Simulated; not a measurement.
Single points on InMe2(OH) (C2H7InO).

```yaml
crystal:
  periodic: [false, false, false]
  atoms:
    - {symbol: In, position_ang: [-0.076848, -0.252620, 0.024969]}
    - {symbol: C, position_ang: [2.071201, -0.523225, -0.110646]}
    - {symbol: H, position_ang: [2.531078, 0.195807, -0.814772]}
    - {symbol: H, position_ang: [2.270040, -1.559407, -0.443387]}
    - {symbol: H, position_ang: [2.517168, -0.376424, 0.892958]}
    - {symbol: C, position_ang: [-1.452643, 1.437696, -0.044272]}
    - {symbol: H, position_ang: [-1.220509, 2.135841, 0.783977]}
    - {symbol: H, position_ang: [-2.500252, 1.093928, 0.048987]}
    - {symbol: H, position_ang: [-1.326915, 1.975753, -1.004416]}
    - {symbol: O, position_ang: [-0.921337, -2.093648, 0.287840]}
    - {symbol: H, position_ang: [-1.890983, -2.033691, 0.378751]}
basis:
  gaussian: {orbitals: def2-SVP, initial_orbitals: start.molden}
hamiltonian: {xc: pbe0, dispersion: d4}
scf: {omitted_lower_state_checks: [starts]}
output: {orbitals: {seedname: orbitals}}
```

The file start.molden holds the orbitals of an earlier run on this structure, at another level or in another basis.

```sh
$ dft run in.yaml --threads 4 --pin off --events-out ev --progress --plain --max-ram 3916MiB
```

It prints (some lines left out):

```
Functional definition: PBE0
1232 factors; their error is unknown
mean field evaluation 1: about -9400.5765 eV, gradient 2.7e1 eV
mean field evaluation 2: about -9400.8565 eV, gradient 3.9e-1 eV
mean field evaluation 4: about -9400.9607 eV, gradient 1.9e-1 eV
mean field evaluation 8: about -9400.9608 eV, gradient 1.1e-5 eV
mean field -9400.96082585 eV, -345.4789381497 hartree, gradient 1.1e-5 eV, S^2 0.000000; 0 other end points of the search recorded, 0 dependent functions left out
reference -9400.96086262 eV, -345.4789395011 hartree; 24, 24 occupied and 79, 79 virtual orbitals, 1232 factors
Total energy: -9401.10451671 eV, -345.4842186916 hartree
Checks for a lower state left out: starts
```

Hardware: 4 threads of Arm Neoverse V2 on a shared host. Wall time 0.85 s.

As the first input, with `gaussian: {orbitals: def2-TZVP, initial_orbitals: start.molden}`, `hamiltonian: {xc: {name: PBE-QIDH}}` and without the key `output` (abridged; 2.9 s):

```
Functional definition: PBE-QIDH
mean field -9390.95301854 eV, -345.1111580147 hartree, gradient 8.9e-7 eV, S^2 0.000000
7 core orbitals not correlated: weight in the atoms' cores, before any rotation towards them, 1.000 or more for the frozen orbitals, at most 0.000 for the correlated occupied ones
second order -27.03743984 eV of doubles, -0.00000000 eV of singles
Total energy: -9399.96551535 eV, -345.4423611638 hartree
Checks for a lower state left out: starts
```

The first input with `gaussian: {orbitals: STO-3G}`, `hamiltonian: {xc: hf}` (abridged; 0.25 s):

```
Functional definition: HF
mean field -158795.29426767 eV, -5835.6194290207 hartree, gradient 2.1e-5 eV, S^2 0.000000
Total energy: -158795.29426767 eV, -5835.6194290207 hartree
Checks for a lower state left out: starts
```

As the first input, with `gaussian: {orbitals: def2-TZVP, initial_orbitals: start.molden}`, `hamiltonian: {xc: {name: wB97X-V}}` (abridged; 5.5 s):

```
Functional definition: wB97X-V
mean field -9409.34525726 eV, -345.7870603210 hartree, gradient 1.9e-5 eV, S^2 0.000000
Total energy: -9409.34525436 eV, -345.7870602145 hartree
Checks for a lower state left out: starts
```

Geometry: PBE-D4/def2-SVP.

In the def2 sets In takes a core potential, while STO-3G treats all electrons; there is no spin–orbit coupling. Correlated methods freeze 7 core orbitals; core or outer-core shells of In are correlated, in sets that lack core-valence functions.
